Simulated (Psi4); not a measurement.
C2H7Al, triplet, geometry from GFN2-xTB (such geometries of metal compounds can be far from the true shape) (a higher spin typed on purpose: for a closed-shell molecule this is an excited state).

Input for Psi4:
```
memory 2 GB

molecule {
0 3
  Al    0.40958518   -0.18314137   -0.80511561
  C    -0.58097621   -1.24208483    0.75109971
  H    -0.37697706   -2.26541523    0.44622273
  H    -1.64939540   -1.04926874    0.74868397
  H    -0.15066413   -1.05098784    1.72869272
  C    -0.15699471    1.51820863    0.33890127
  H     0.32500173    2.30475461   -0.23624706
  H     0.24065338    1.49664967    1.34825049
  H    -1.23395162    1.65544067    0.34478597
  H     1.94855128   -0.36707805   -0.45389173
}

set basis def2-sv(p)
set reference uhf

energy('ccsd')
print_variables()
```

### Question
What does this run give for the coupled-cluster correlation energy (without the perturbative part), MP2 correlation energy, SCF-reference <S^2>, number of basis functions?

### Answer

```json
{
 "coupled-cluster correlation energy (without the perturbative part)": "-0.3551 Eh",
 "MP2 correlation energy": "-0.3069 Eh",
 "SCF-reference <S^2>": "2.036",
 "number_of_basis_functions": "60"
}
```

These values belong to the state on which the SCF converged, which isn't shown to be the lowest.
